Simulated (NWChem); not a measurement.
# GaH5SO2; SMILES of its parts S.[GaH]([OH])[OH]

```xyz
9

Ga    -0.0073    -0.5919     0.4812
H      0.1540    -0.8136     2.0201
O      1.1103    -1.1445    -0.8420
H      1.9811    -1.4214    -0.5048
O     -1.7000    -0.4060    -0.2812
H     -1.7457    -0.8825    -1.1323
S     -0.0441     2.0326     0.0300
H      0.6455     1.7488    -1.1115
H     -1.1542     1.2650    -0.4061
```
Atoms are numbered in this order, from 1.

Level: PBE-D3(BJ)/def2-SVP (NWChem), optimised geometry, unscaled harmonic frequencies. 

```
frequency (cm⁻¹)  IR intensity (km/mol)
----------------  ---------------------
81                                  2.3
101                                 9.3
178                                26.2
192                                78.7
273                                44.1
294                                16.0
405                                10.1
430                                46.2
519                                54.7
548                               115.3
597                                28.4
651                                73.8
701                               294.3
789                                66.4
815                               123.9
1184                                0.1
1963                              127.2
2055                              443.7
2619                                2.9
3718                               50.0
3744                               40.1
```

```
Property                                                                            Value
-----------------------------------------------------------------------  ----------------
zero-point energy                                                           31.2 kcal/mol
thermal correction to the enthalpy at 298.15 K (with zero-point energy)     36.8 kcal/mol
heat capacity Cv                                                         26.5 cal/(mol K)
entropy at 298.15 K and 1 atm (symmetry number 1)                        87.2 cal/(mol K)
dipole moment                                                                      1.50 D
```

Rigid rotor and harmonic oscillator; modes under 100 cm⁻¹ make the entropy uncertain.
